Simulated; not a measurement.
Kr2+, 34 electrons, occupied as [Ar] 3d10 4s2 4p3 4d1 (not the ground configuration). All-electron calculation, Dirac Kohn-Sham, LDA (Slater exchange, Perdew-Wang correlation), spin-unpolarised, spherical densities, point nucleus; open shells are shared between the two j in proportion to 2j + 1. Program: a radial shooting solver on a logarithmic mesh with Libxc functionals.

Radial electron density D(r) = 4 pi r^2 rho(r):

```
   r/bohr * D(r) (the largest magnitude, 53.1, reaches the edge; | marks zero)
 0.004868 |       *
 0.006441 |           *
 0.008523 |                 *
  0.01128 |                         *
   0.0148 |                                 *
  0.01958 |                                         *
  0.02591 |                                             *
  0.03429 |                                             *
  0.04537 |                                        *
  0.05955 |                                     *
  0.07879 |                                         *
   0.1042 |                                                  *
   0.1379 |                                                      *
    0.181 |                                             *
   0.2395 |                                *
    0.317 |                                *
   0.4194 |                                     *
   0.5505 |                               *
   0.7283 |                 *
   0.9637 |       *
    1.275 |    *
    1.674 |   *
    2.214 | *
     2.93 |*
    3.877 *
    5.089 *
    6.733 *
    8.908 *
```

D(r) has 3 maxima, at r = 0.0292, 0.130, 0.430 bohr, and minima at 0.0605, 0.274 bohr, inside which lie 2.09, 11.06 electrons.

Timing: the run behind this took 0.13 s (wall time) on one thread (processor not recorded).
